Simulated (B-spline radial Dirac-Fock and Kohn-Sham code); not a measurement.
# Lr⁺: scattering cross sections and density moments

System: lawrencium as Lr⁺, [Rn] 5f14 7s2.

Input file task.json (cfg lists n, l and occupation; rrms is the nuclear radius in fm):

```json
{"items": [{
  "Z": 103,
  "q": 1,
  "cfg": [[1, 0, 2], [2, 0, 2], [2, 1, 6], [3, 0, 2], [3, 1, 6], [3, 2, 10], [4, 0, 2], [4, 1, 6], [4, 2, 10], [4, 3, 14], [5, 0, 2], [5, 1, 6], [5, 2, 10], [5, 3, 14], [6, 0, 2], [6, 1, 6], [7, 0, 2]],
  "A": 266,
  "rrms": 5.9465,
  "do": ["scatter"],
  "s": [0.0, 0.05, 0.06, 0.07, 0.09, 0.12, 0.15, 0.18, 0.23, 0.29, 0.37, 0.46, 0.58, 0.73, 0.92, 1.16, 1.46, 1.84, 2.31, 2.91, 3.67, 4.62, 5.82],
  "pz": [0, 0.1, 0.2, 0.3, 0.4, 0.5, 0.6, 0.8, 1.0, 1.2, 1.4, 1.6, 1.8, 2.0, 2.5, 3.0, 4.0, 5.0, 7.0, 10.0, 15.0, 20.0, 30.0, 40.0, 60.0, 100.0],
  "hv_scatter": [5000, 8047.8, 17479.3, 20000, 30000, 50000, 100000, 200000]
}]}
```

Run with: `python xray_run.py task.json out`

The computed values come from a radial atomic solver: configuration-average Dirac-Fock orbitals.

```
Sum of ⟨r⟩                          : 55.39 bohr
Sum of ⟨r²⟩                         : 71.64 bohr²
Sum of ⟨1/r⟩                        : 976.28 per bohr
Langevin diamagnetic susceptibility : -56.7 × 10⁻⁶ cm³/mol
Lamb shielding (α²/3)Σ⟨1/r⟩         : 17330 ppm
```

Coherent scattering is the Thomson cross section weighted by f₀², without anomalous dispersion; incoherent scattering is Klein-Nishina weighted by S. The Lamb formula is the non-relativistic shielding expression. Electron correlation is left out.

```
hν (keV)  coherent (b)  incoherent (b)  incoherent per electron (b)
       5          4565           9.703                       0.0951
  8.0478          3341           14.70                        0.144
 17.4793          1631           25.49                        0.250
      20          1401           27.51                        0.270
      30         836.2           32.98                        0.323
      50         406.8           38.39                        0.376
     100         135.4           40.92                        0.401
     200         41.42           37.60                        0.369
```
